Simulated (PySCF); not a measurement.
Identify the unknown among the candidates.

All candidates are C5H6O2.

| technique | computed result |
| --- | --- |
| 13C NMR | chemical shifts (computed TMS as zero) by class: 160.6 (1 C), 92.0 (1 C), 79.1 (1 C), 53.5 (1 C), 4.6 (1 C) ppm [GIAO PBE0/pcSseg-1] |
| Rotational structure | rotational constants A, B, C: 8.582, 1.227, 1.088 GHz [GFN2-xTB] |
| UV, first state | lowest singlet excitation: 5.00 eV (248 nm, f = 0.000) [TDDFT wB97X-D/def2-SVPD] |
| NMR, other nuclei | isotropic shieldings of nuclei other than C and H, by class: -119 (1 O), 137 (1 O) ppm [GIAO PBE0/pcSseg-1] |
| Polarisability | 69.1 au [wB97X-D/def2-SVPD] |
| UV, strongest line | among the 8 lowest singlet transitions: S3 at 6.07 eV (204 nm, f = 0.132) [TDDFT wB97X-D/def2-SVPD] |
| Dipole | 2.47 D [wB97X-D/def2-SVPD] |

Electronic properties: PySCF, gas phase, density fitting. Levels stand in brackets. One conformer (not necessarily the lowest) at the GFN2-xTB geometry, without solvent, vibrations or thermal averaging. NMR classes are plain means over equivalent atoms (diastereotopic ones count apart unless rotation or inversion swaps them), as if these changed places fast.

Question: Which candidate is it?
A. `COC1=CCC1=O`
B. `C=C=CCC(=O)O`
C. `CC#CC(=O)OC`
D. `OCc1ccco1`
E. `O=C[C@@H]1C=CCO1`

Answer: C. It is `CC#CC(=O)OC`. Numbering: `[CH3:1][C:2]#[C:3][C:4](=[O:5])[O:6][CH3:7]`. Its formula, C5H6O2, gives 3 degrees of unsaturation: 0 rings and 3 π bonds in the structure found. 5 carbons fall into 5 classes; from least to most shielded: ester carbonyl carbon [C4] (160.6 ppm), alkyne carbon [C2] (92.0 ppm), alkyne carbon [C3] (79.1 ppm), methoxy carbon [C7] (53.5 ppm), propargylic carbon [C1] (4.6 ppm). The other shieldings belong to: -119 ppm, ester carbonyl oxygen [O5]; 137 ppm, ester single-bonded oxygen [O6]. By its constants the optimised geometry is an asymmetric top.

The others, at the same levels:
- `OCc1ccco1` fails: its computed 13C shifts are 161.4 (1 C), 146.9 (1 C), 117.5 (1 C), 114.7 (1 C), 63.3 (1 C) ppm, rotational constant A is 7.096 GHz (against 8.582 GHz) and smallest rotational constant is 1.665 GHz (against 1.088 GHz).
- `C=C=CCC(=O)O` fails: its computed 13C shifts are 220.6 (1 C), 176.3 (1 C), 89.7 (1 C), 79.0 (1 C), 36.1 (1 C) ppm and rotational constant A is 8.086 GHz (against 8.582 GHz).
- `O=C[C@@H]1C=CCO1` fails: its computed 13C shifts are 210.7 (1 C), 136.8 (1 C), 132.5 (1 C), 97.9 (1 C), 83.0 (1 C) ppm, rotational constant A is 6.415 GHz (against 8.582 GHz) and smallest rotational constant is 1.713 GHz (against 1.088 GHz).
- `COC1=CCC1=O` fails: its computed 13C shifts are 192.4 (1 C), 161.0 (1 C), 137.7 (1 C), 59.2 (1 C), 42.5 (1 C) ppm, rotational constant A is 4.622 GHz (against 8.582 GHz) and smallest rotational constant is 1.664 GHz (against 1.088 GHz).

Each candidate is one conformer, not necessarily the lowest. Dipoles, sizes and rotational constants follow the conformer. The torsions of the flexible species, by atom-mapped SMILES:
- `[CH3:1][C:2]#[C:3][C:4](=[O:5])[O:6][CH3:7]`: C3–C4–O6–C7 180°
- `[OH:1][CH2:2][c:3]1[cH:4][cH:5][cH:6][o:7]1`: O1–C2–C3–C4 -114°, H–O1–C2–C3 -55°
- `[CH2:1]=[C:2]=[CH:3][CH2:4][C:5](=[O:6])[OH:7]`: C2–C3–C4–C5 133°, C3–C4–C5–O6 9°, H–O7–C5–C4 -179°
- `[O:1]=[CH:2][C@@H:3]1[CH:4]=[CH:5][CH2:6][O:7]1`: O1–C2–C3–C4 -74°
- `[CH3:1][O:2][C:3]1=[CH:4][CH2:5][C:6]1=[O:7]`: C1–O2–C3–C4 180°

Cost: 8 timed runs behind this (inputs of 13 atoms) took 14 to 44 s of wall time each (median 25 s), on one thread of Intel Xeon Platinum 8488C (where recorded). For example: PBE0/pcSseg-1 NMR shielding (5 runs), 14 to 26 s each; TDDFT PBE0/def2-SVPD, 25 s; TDDFT wB97X-D/def2-SVPD, 33 s. This isn't a like-for-like benchmark. Some hosts were shared with other jobs, which can slow a run.
